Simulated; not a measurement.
## Isomers

Structures of C4H3B, singlet, relaxed at PBE0-D4/def2-TZVP (vibrations not checked; lower isomers may exist, and structures with a doubtful reference or unclear bonds are left out). Program: an electronic-structure code. Basis: def2-TZVPP. Cores are frozen in the correlated methods. B3LYP uses VWN-RPA correlation.

Task: Rank them by CCSD(T) energy, lowest first, and give each one's height above the lowest. Links in brackets join atoms within 1.22 times the sum of their covalent radii (1.1 for two metals). (An estimate is asked for; the value comes from the calculation.)
A.
C₄H₃B ([BH][C][C][C][CH2])
```
8
angstrom
B -3.0518 -2.1768 -0.0806
C -1.9136 -1.4399 -0.0555
C -0.8340 -0.7402 -0.0311
C 0.2309 -0.0494 -0.0066
C 1.3312 0.6639 0.0201
H -4.0351 -2.8129 -0.1020
H 2.0310 0.6015 0.8510
H 1.5891 1.3468 -0.7868
```
B.
C₄H₃B ([CH2][C]1[B]2[CH][C]21)
```
8
angstrom
B -1.5626 -0.7557 0.1786
C -1.6954 -1.6295 -0.9791
C -0.5593 -0.9236 -1.1576
C -0.2928 0.0042 -0.0642
C 0.6324 0.8900 0.2521
H 0.5616 1.4554 1.1723
H -2.2296 -2.3843 -1.5255
H 1.4786 1.0681 -0.4007
```
C.
C₄H₃B ([BH][C]1[CH]2[C][CH]12)
```
8
angstrom
B -0.7619 -0.5944 -1.0413
C -0.3221 0.0014 0.1145
C 0.7477 0.1149 1.1091
C 0.0805 0.3391 2.3462
C -0.6399 0.8791 1.2437
H -1.0113 1.8957 1.1455
H -1.1592 -1.1489 -1.9939
H 1.7805 0.3580 0.8744
```

Result: The calculation gives: B (0.0 kJ/mol), A (34.8 kJ/mol), C (259.3 kJ/mol). Heights count from the lowest.

Task: Do PBE-D4, r2SCAN-D4, PBE0-D4, B3LYP-D4, wB97M-V, HF, MP2 give the same order? (Judge from chemistry; the calculation decides.)

Result: By the calculation: Lowest first: B3LYP-D4 A < B < C. The others agree with CCSD(T).

T1 diagnostic: at most 0.018. The restricted Hartree–Fock reference is unstable towards an unrestricted one at one or more of these structures.

For scale, one of the runs: CCSD(T)/def2-TZVPP, 197 basis functions, launched by `dft run in.yaml --threads 2 --pin off --events-out ev --progress --plain --max-ram 4352MiB`. Time: 92 s of wall clock on 2 CPU threads of an Arm Neoverse V1; the host was shared. Peak host memory: 2.4 GiB.
